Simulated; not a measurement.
One composition, many first guesses: C5H6Ge, drawn as [GeH]1=CC=CC=C1. Multiplicity 1 throughout.

Start A:

```xyz
12

Ge     1.7512     0.3459     0.1715
C      0.3984     1.6117     0.0080
C     -0.9332     1.0746    -0.0807
C     -1.3100    -0.1653    -0.0619
C     -0.5369    -1.3642     0.0506
C      0.7598    -1.4815     0.1629
H      3.0828     0.5252    -0.2035
H      0.6883     2.6356    -0.0105
H     -1.7371     1.8422    -0.1784
H     -2.4151    -0.3222    -0.1471
H     -1.0868    -2.3323     0.0441
H      1.3384    -2.3696     0.2449
```
Charge 0, spin multiplicity 1.

The numbers are results of PBE-D3(BJ)/def2-TZVP, restricted, not measurements.

```
                                                 start  first stationary point  final structure  point group  ΔE (kcal/mol)
-  ---------------------------------------------------  ----------------------  ---------------  -----------  -------------
A                  force-field geometry of the drawing                 minimum       same bonds          C2v            0.0
B  flat, all ring bonds of one length, slightly longer                 minimum       same bonds          C2v            0.0
C                   flat, all ring bonds of one length                 minimum       same bonds          C2v            0.0
```

ΔE is the electronic energy of the final structure above the lowest one found. Bonds are judged by distance (1.2 times the sum of covalent radii, 1.32 for bridging hydrogen, 1.5 where pieces are held stiffly; atoms across a flat four-ring of two O, N, S or halogen bridges, and doubly bridged s-block atoms, are not joined). A few starts can't show that the lowest structure is among them.
